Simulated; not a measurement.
Reactions of C$_{3}$H$_{6}$F$_{2}$Si, SMILES `C=CC[SiH](F)F`.

Gas-phase electronic energies from the program, PBE0-D4/def2-TZVP geometries. CBS: MP2 limit from def2 TZ/QZ plus the TZ coupled-cluster correction, frozen cores. This one scheme is used for every species. DFT in def2-TZVPP. Elements past krypton have def2 core potentials. For Sn outer-core shells are correlated without core-valence functions, which leaves a few kJ/mol of doubt a bond. Each species was taken in one conformer, which may not be the lowest.

```tsv
reaction	ωB97X-V (kJ/mol)	CCSD(T)/CBS(def2) (kJ/mol)
`C=CC[SiH](F)F` + `[CH3][Sn][Cl]` → `C=CC[SiH](F)Cl` + `[CH3][Sn][F]`	75	81
`C=CC[SiH](F)F` + `CCNC(C)(C)C` → `C=CN(CC)C(C)(C)C` + `C[SiH](F)F`	-12	-9
`C=CC[SiH](F)F` + `C=CS` → `C=CCSC=C` + `F[SiH2]F`	47	44
`C=CC[SiH](F)F` + `O[SiH2]O` → `O[SiH2]O[SiH](F)F` + `C=CC`	-129	-133
`C=CC[SiH](F)F` + `C#CCCCCCCC` → `C#C[SiH](F)F` + `C=CCCCCCCCC`	7	1
`C=CC[SiH](F)F` + `[OH][AlH2]` → `F[SiH](F)C[O][AlH2]` + `C=C`	83	89
`C=CC[SiH](F)F` + `OB(O)O[SiH3]` → `F[SiH](F)[SiH3]` + `C=CCOB(O)O`	190	200
`C=CC[SiH](F)F` + `C1=CN1` → `C=CN1C=C1` + `C[SiH](F)F`	-1	1
`C=CC[SiH](F)F` → `C[SiH2]/C(F)=C\F`	409	437
`C=CC[SiH](F)F` + `C=CO[SiH2]F` → `F[SiH2]O[SiH](F)F` + `C=CCC=C`	-157	-170
```

Largest T1 diagnostic: 0.015, for `[CH3][Sn][F]`.

Wall times of runs on species here: PBE0-D4/def2-TZVP vibrational analysis (17 runs), 4.1 s to 5.9 min each. They ran on 2 to 4 threads of various AMD EPYC, Arm Neoverse and Intel Xeon processors (where recorded). Some shared hosts; development build.
